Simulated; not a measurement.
`CO[Si](F)(F)S` + NH₃ → `CO[Si](N)(F)F` + H₂S  (ligand exchange at the Si–S bond)

Computed with an electronic-structure code on PBE0-D4/def2-TZVP structures; ΔE is electronic, products minus reactants. CBS: MP2 limit from def2 TZ/QZ plus the TZ coupled-cluster correction, frozen cores. This one scheme is used for every species. DFT in def2-TZVPP. One conformer a species, not always the lowest.

| species | CAM-B3LYP energy (Eh) |
| --- | --- |
| `CO[Si](F)(F)S` | -1003.41986 |
| NH₃ | -56.55755 |
| `CO[Si](N)(F)F` | -660.57232 |
| H₂S | -399.41435 |

(1) Work out ΔE.

Largest T1 diagnostic among the species: 0.012.

Results:

(1) ΔE = (-660.57232) + (-399.41435) − (-1003.41986) − (-56.55755) = -0.00926 Eh = -24.3 kJ/mol. CCSD(T)/CBS gives -15.7 kJ/mol.

From r2SCAN to r2SCAN0 (25 % exact exchange), in def2-TZVPP and without D4, ΔE moves by −3.5 kJ/mol. At CCSD(T), def2-SVP lies −6.4 kJ/mol from the extrapolated value and def2-TZVPP −2.3 kJ/mol. Leaving LDA and LC-ωPBE aside and taking each functional with its dispersion term where it has one, the values, not all of them listed here, spread over 18.4 kJ/mol, from CAM-B3LYP-D4 to revPBE-D4. LDA lies −9.0 kJ/mol from PBE without D4.

Wall-clock times of runs on species here (3 to 11 atoms): revPBE-D4/def2-TZVPP single point (4 runs), 0.15 to 3.7 s each; CCSD(T)/def2-TZVPP single point (4 runs), 0.3 s to 7.6 min each. They ran on 2 to 4 threads of various AMD EPYC and Arm Neoverse processors (where recorded). Some hosts were shared with other jobs. The program was a development build.
